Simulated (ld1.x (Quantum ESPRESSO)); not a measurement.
Varying the TM semilocal potential for At (Z = 85)

Base potential:

```
Element                 : astatine
Generator               : ld1.x (Quantum ESPRESSO) 7.5
Type                    : norm-conserving Troullier–Martins (semilocal form)
Functional              : PBE
Relativity              : scalar-relativistic
Frozen core             : [Xe] 4f14
Valence charge          : 17
Reference configuration : 5d10 6s2 6p5
Partial waves           : 6s (bound): rc 1.85 bohr; 6p (bound): rc 1.60 bohr; 5d (bound): rc 1.35 bohr
Local potential         : the d channel
Core correction         : none
```

Cutoffs, loose and tight: the cutoffs (Ry, on a coarse ladder) from which the occupation-weighted sum of valence levels, in a spherical-Bessel basis at the reference potential, stays within 10 and 1 mRy of its value at 400 Ry. They do not see the model core or the augmentation charge, which bear on the density cutoff. Test errors are all-electron minus pseudo excitation energies from the reference, over the configurations 5d10 6s2 6p4; 5d10 6s2 6p3; 5d10 6s2 6p2; 5d10 6s1 6p6; 5d10 6s2 6p1; 5d10 6s2 6p4.5; 5d9 6s2 6p5. A dash means not determined; rows that change the core or the reference have their own tests. The largest error is taken over the tests solved by every variant that gives reliable tests at all: 5d10 6s1 6p6; 5d10 6s2 6p1; 5d10 6s2 6p2; 5d10 6s2 6p3; 5d10 6s2 6p4; 5d10 6s2 6p4.5.

A true bound ghost makes a file unfit for plane-wave use even where its test errors are small: the radial tests pick states by their node count and pass the ghost by. Where a test does run into it, the solver fails or the error is huge.

A semilocal file is local in each channel, so a ghost entry of none says nothing of the separable form that plane-wave codes build from it.

```tsv
change	outcome	cutoff, loose	cutoff, tight	bound ghosts	largest test error (meV)
base	generated	90 Ry	160 Ry	none	+78
all radii scaled by about 0.80 (s 1.48, p 1.28, d 1.08 bohr)	generated, misses its reference levels by 1.83 eV	230 Ry	over 300 Ry	none	-440
all radii scaled by about 1.07 (s 1.98, p 1.70, d 1.44 bohr)	generated	70 Ry	120 Ry	none	+42
all radii scaled by about 1.18 (s 2.18, p 1.90, d 1.60 bohr)	generated	70 Ry	110 Ry	none	+20
all radii scaled by about 1.38 (s 2.56, p 2.22, d 1.86 bohr)	generated	60 Ry	100 Ry	none	+58
```

Task: What comes out with this change to the base: all radii scaled by about 1.29 (s 2.38, p 2.06, d 1.74 bohr)?

Result: outcome: generated; cutoff, loose: 70 Ry; cutoff, tight: 110 Ry; bound ghosts: none; largest test error (meV): +30.

Task: What comes out with this change to the base: all radii scaled by about 0.90 (s 1.66, p 1.44, d 1.20 bohr)?

Result: outcome: generated; cutoff, loose: 160 Ry; cutoff, tight: over 300 Ry; bound ghosts: p; largest test error (meV): +711.

Reading the sweep of the scale of all radii (base = 1) (base included, trends over the rows without a ghost): The loose cutoff falls from 230 Ry at 0.8 to 60 Ry at 1.38. A larger radius leaves more room for a smooth pseudo-wave, so fewer plane waves are needed; a smaller one forces it to follow the all-electron wave where it bends sharply. The median size of the test errors (rows with all tests solved) is not monotonic: lowest 6.4 meV at 1.29, highest 19.8 meV at 1. Bound ghosts are found at 0.9.

Run times: 7 timed runs behind this needed 1.4 to 3 s of wall time each (median 1.4 s), on one thread (processor not recorded).
